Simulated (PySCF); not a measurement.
**Unknown compound**

An unknown has the formula C5H10N2OSi. Its calculated NMR data are:

$^{1}$H NMR (600 MHz, computed): δ 7.38 (m, 1H), 6.56 (m, 1H), 6.18 (m, 1H), 5.01 (t, 1H), 2.14 (d, 2H), 0.34 (br s, 4H).

$^{13}$C{$^{1}$H} NMR (computed): δ 158.8 (C), 145.1 (CH), 118.2 (CH), 111.9 (CH), 25.0 (CH2).

- σ from GIAO-PBE0/pcSseg-1
- GFN2-xTB geometry
- code: PySCF 2.14
- one conformer, one averaged value for each set of equivalent atoms, no solvent, non-relativistic

Referencing at the same level of theory: $^{1}$H (31.72 ppm), $^{13}$C (186.93 ppm) vs TMS.

**Question.** Which of these isomers gave the spectra?
A. CN[SiH2]/C=C(/C#N)OC
B. CO/C(C#N)=C/[Si@@H](C)N
C. N[SiH](N)Cc1ccco1
D. C=N/C=N\[SiH2]C(=C)OC
E. C[Si](C)(C)c1nnco1

**Answer.** C. 

Rings plus π bonds: 3 (1 ring in the answer). 5 carbon signals for 5 carbons: no two carbons are equivalent. Carbon types of the structure: 1 × C, 3 × CH, 1 × CH2, leaving 5 H on heteroatoms. δC 158.8: substituted aromatic carbon next to the ring oxygen. δC 145.1: aromatic CH next to the ring oxygen. δC 118.2, 111.9: aromatic CH. δH 6.56, 6.18: hydrogen on an aromatic CH; ring-current deshielding. δH 0.34: hydrogen on a nitrogen bonded to Si; exchangeable; this is the value without hydrogen bonding to other molecules.

The others: C=N/C=N\[SiH2]C(=C)OC would give 7 signals for carbon-bound and other non-exchanging H, not 5; CO/C(C#N)=C/[Si@@H](C)N would give 4 signals for carbon-bound and other non-exchanging H, not 5; C[Si](C)(C)c1nnco1 would give 3 carbon signals, not 5; CN[SiH2]/C=C(/C#N)OC would give 4 signals for carbon-bound and other non-exchanging H, not 5.

OH/NH shifts are gas-phase values; hydrogen bonding in solution moves them, usually downfield. Shifts are as computed. Against solution values, carbons near 30 ppm lie about +3 ppm off and those near 130 ppm about +5 ppm. Of 1309 compounds with measured shifts, 239 miss one by over three times the rms of a fit or turn the order of signals round; such compounds aren't used in these exercises. No couplings were computed; multiplicities are counted from neighbouring protons, with m where these are inequivalent, close in shift, in a saturated or five-membered ring or joined by F or P, and br s for small geminal =CH2 splittings.

Run times: 5 timed runs behind this (PBE0/pcSseg-1 NMR shielding; inputs of 19 atoms) needed 31 to 96 s of wall time each (median 72 s), on one thread of Arm Neoverse N1 or Arm Neoverse V2 (where recorded). Some hosts were shared with other jobs, which can slow a run.
